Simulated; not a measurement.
Consider the redistribution: `O[Si](F)(Cl)[TeH]` + `C[SiH2][GeH2][CH3]` → `C[Si](O)(F)[TeH]` + `[CH3][GeH2][SiH2]Cl`.

Program: an electronic-structure code. Geometries: PBE0-D4/def2-TZVP. ΔE: electronic, gas phase. CBS: MP2 limit from def2 TZ/QZ plus the TZ coupled-cluster correction, frozen cores. Functionals use def2-TZVPP. B3LYP here is the variant with VWN-RPA as its local correlation; programs differ in this. Elements past krypton have def2 core potentials. For Ge, Te outer-core shells are correlated without core-valence functions, which leaves a few kJ/mol of doubt a bond. Scalar relativity is left out up to krypton. Each species was taken in one conformer, which may not be the lowest.

```tsv
level	ΔE (kJ/mol)	difference from CCSD(T)/CBS
PBE-D4	-8.8	1.4
r2SCAN-D4	-8.8	1.4
PBE0-D4	-9.6	0.6
B3LYP-D4	-10.9	-0.7
r2SCAN	-9.0	1.2
B3LYP	-12.3	-2.1
CCSD/def2-TZVPP	-10.6	-0.4
HF/def2-QZVPP	-15.0	-4.8
SCS-MP2/def2-QZVPP	-10.6	-0.4
CCSD/CBS(def2)	-11.3	-1.1
CCSD(T)/CBS	-10.2	0
```

Largest T1 diagnostic among the species: 0.011.

In def2-TZVPP, CCSD(T) changes the Hartree–Fock value by +5.9 kJ/mol (the triples alone add +1.1 kJ/mol) and MP2 changes it by +6.1 kJ/mol.

CCSD(T)/CBS has its own doubt, a few kJ/mol and more with outer-core shells, so smaller differences from it don't rank the levels.

Wall-clock times of runs on species here (7 to 14 atoms): PBE0-D4/def2-TZVPP single point (4 runs), 2.4 to 5.5 s each on 2 to 4 threads, plus one NVIDIA H100 GPU for one of the runs; PBE0-D4/def2-TZVP vibrational analysis, 3.1 min on 4 threads. They ran on various AMD EPYC, Arm Neoverse and Intel Xeon processors. The hosts and some GPUs were shared, so the times are rough. The program was a development build.
